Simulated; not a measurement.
Born–Oppenheimer molecular dynamics of BClH3OSi (7 atoms, charge 1, multiplicity 1). It goes on from the last frame of an earlier run, with new velocities.

These are results of RKS B3LYP/6-31G, not measurements.

| Property | Result |
| --- | --- |
| ensemble | NVE (velocity Verlet) |
| time step | 1 fs |
| steps asked | 266 |
| starting velocities drawn for | 400 K |
| seed | 373339 |

Frames 20 fs apart, positions in Å, forces in eV/Å.

Velocities at 0 fs (Å/ps):

```
O -2.44 -0.73 5.22
B 0.37 -7.36 -8.73
Si 0.45 4.98 4.19
Cl -0.43 -1.14 -2.31
H 30.49 0.59 -12.80
H -4.96 4.46 -0.14
H 11.91 -13.15 -11.64
```

```xyz
7
Properties=species:S:1:pos:R:3:forces:R:3 time_fs=0 energy_less_start_eV=0.000 T=400
O -0.004 -1.538 -0.358 0.74 0.12 0.43
B -0.586 -0.345 -0.431 -1.14 -1.07 -1.32
Si 0.380 1.201 0.478 0.81 -0.22 1.16
Cl 1.525 0.455 2.185 -0.44 0.61 -0.73
H -0.169 -2.435 -0.714 -0.30 0.49 0.04
H -1.602 -0.131 -1.036 0.27 0.25 0.33
H 0.429 2.697 0.306 0.07 -0.17 0.09
7
Properties=species:S:1:pos:R:3:forces:R:3 time_fs=20 energy_less_start_eV=0.063 T=302
O 0.025 -1.552 -0.274 -0.98 1.21 -0.62
B -0.672 -0.423 -0.595 1.38 -0.47 0.87
Si 0.401 1.242 0.573 -0.99 -1.29 -1.33
Cl 1.510 0.455 2.127 0.54 -0.33 0.88
H -0.144 -2.434 -0.679 0.04 0.16 0.18
H -1.568 -0.183 -1.326 0.04 0.03 0.10
H 0.780 2.649 0.414 -0.02 0.69 -0.09
7
Properties=species:S:1:pos:R:3:forces:R:3 time_fs=40 energy_less_start_eV=-0.076 T=518
O 0.006 -1.503 -0.223 -0.42 1.28 -0.13
B -0.582 -0.355 -0.626 0.48 -0.84 0.68
Si 0.351 1.204 0.531 0.40 0.28 0.06
Cl 1.534 0.436 2.135 -0.17 0.15 -0.16
H -0.141 -2.449 -0.375 -0.20 -0.07 -0.35
H -1.465 -0.047 -1.349 0.08 -0.22 -0.07
H 0.524 2.731 0.517 -0.18 -0.57 -0.03
7
Properties=species:S:1:pos:R:3:forces:R:3 time_fs=60 energy_less_start_eV=0.106 T=236
O -0.025 -1.449 -0.169 0.12 -1.02 0.11
B -0.476 -0.275 -0.581 -0.78 -0.56 -1.62
Si 0.331 1.155 0.494 0.36 0.96 1.56
Cl 1.549 0.428 2.137 -0.44 0.57 -0.76
H -0.355 -2.256 -0.617 0.17 -0.29 0.21
H -1.237 -0.169 -1.500 0.15 0.49 0.37
H -0.070 2.611 0.538 0.43 -0.16 0.12
7
Properties=species:S:1:pos:R:3:forces:R:3 time_fs=80 energy_less_start_eV=0.050 T=324
O -0.091 -1.498 -0.166 0.15 -0.78 -0.20
B -0.441 -0.371 -0.744 0.05 1.07 0.98
Si 0.348 1.173 0.602 -0.87 -0.16 -1.41
Cl 1.536 0.464 2.088 1.11 -0.78 1.38
H -0.215 -2.444 -0.389 -0.11 0.29 -0.09
H -1.109 0.070 -1.593 -0.12 -0.39 -0.53
H 0.306 2.616 0.838 -0.22 0.75 -0.13
7
Properties=species:S:1:pos:R:3:forces:R:3 time_fs=100 energy_less_start_eV=-0.018 T=427
O -0.157 -1.558 -0.189 -0.23 -0.32 0.11
B -0.406 -0.397 -0.768 0.53 0.56 0.03
Si 0.283 1.237 0.598 0.28 -0.56 -0.31
Cl 1.599 0.450 2.131 -0.49 0.44 -0.44
H -0.320 -2.432 -0.605 0.11 0.08 0.16
H -0.722 -0.177 -1.892 -0.16 0.32 0.26
H 0.287 2.771 0.559 -0.03 -0.52 0.18
7
Properties=species:S:1:pos:R:3:forces:R:3 time_fs=120 energy_less_start_eV=0.031 T=353
O -0.249 -1.580 -0.222 0.58 0.96 0.55
B -0.259 -0.329 -0.693 -1.05 -1.00 -1.21
Si 0.250 1.196 0.562 1.18 -0.17 1.61
Cl 1.627 0.469 2.147 -0.84 0.66 -0.91
H -0.355 -2.440 -0.655 -0.22 -0.05 -0.27
H -0.629 0.016 -1.783 0.32 -0.03 0.25
H 0.048 2.698 0.642 0.03 -0.36 -0.02
7
Properties=species:S:1:pos:R:3:forces:R:3 time_fs=140 energy_less_start_eV=0.082 T=274
O -0.296 -1.552 -0.204 -0.59 1.50 -1.24
B -0.250 -0.316 -0.821 0.77 -0.89 1.34
Si 0.322 1.083 0.662 -1.57 -0.19 -2.14
Cl 1.593 0.543 2.099 1.68 -0.70 1.87
H -0.665 -2.306 -0.713 0.25 -0.28 0.15
H -0.325 0.063 -1.935 -0.33 -0.22 -0.09
H -0.129 2.452 0.863 -0.21 0.78 0.11
7
Properties=species:S:1:pos:R:3:forces:R:3 time_fs=160 energy_less_start_eV=-0.044 T=468
O -0.403 -1.483 -0.253 0.53 -0.67 0.36
B -0.165 -0.341 -0.886 -0.74 -0.33 -0.16
Si 0.250 1.027 0.607 0.49 0.83 1.02
Cl 1.676 0.572 2.178 -0.50 0.06 -0.67
H -0.530 -2.408 -0.551 -0.24 0.37 -0.18
H -0.378 -0.052 -2.008 0.36 0.18 -0.16
H -0.335 2.387 0.987 0.11 -0.43 -0.21
7
Properties=species:S:1:pos:R:3:forces:R:3 time_fs=180 energy_less_start_eV=0.063 T=302
O -0.463 -1.497 -0.305 -1.12 -1.13 0.32
B -0.158 -0.385 -0.928 1.23 0.78 -0.54
Si 0.215 1.022 0.609 0.76 0.02 1.04
Cl 1.733 0.599 2.221 -1.20 0.39 -1.29
H -0.858 -2.296 -0.717 0.36 -0.03 0.12
H 0.070 -0.171 -2.079 -0.36 0.20 0.26
H -0.585 2.279 0.928 0.32 -0.22 0.09
7
Properties=species:S:1:pos:R:3:forces:R:3 time_fs=200 energy_less_start_eV=0.048 T=328
O -0.598 -1.528 -0.384 0.50 -0.50 -0.15
B -0.020 -0.457 -0.898 -0.44 1.51 0.84
Si 0.281 0.992 0.724 -0.94 -0.72 -1.48
Cl 1.689 0.657 2.150 1.40 -0.38 1.27
H -0.756 -2.366 -0.859 -0.32 -0.11 -0.03
H 0.163 0.037 -1.944 0.26 -0.46 -0.45
H -0.413 2.201 1.161 -0.47 0.67 0.00
7
Properties=species:S:1:pos:R:3:forces:R:3 time_fs=220 energy_less_start_eV=-0.055 T=485
O -0.658 -1.537 -0.479 -0.78 0.47 0.53
B 0.013 -0.421 -0.758 0.62 -1.20 -0.71
Si 0.226 0.948 0.716 -0.23 0.69 0.35
Cl 1.744 0.688 2.166 -0.08 0.07 -0.03
H -0.964 -2.209 -1.111 0.26 -0.27 -0.12
H 0.645 -0.303 -1.756 -0.09 0.60 -0.10
H -0.496 2.283 0.867 0.29 -0.37 0.07
```

Of the whole run (266 fs, mean temperature of the second half 399 K): The conserved energy stayed within 0.16 meV per atom of its start (net change 0.069 meV per atom), so the integration is sound. A run of 0.27 ps of so small a system gives no equilibrium averages. Limits of this set-up: no polarisation functions.

Run time: 6.5 min on 1 thread of Arm Neoverse V2, with other jobs on the host, peak memory 0.094 GiB.
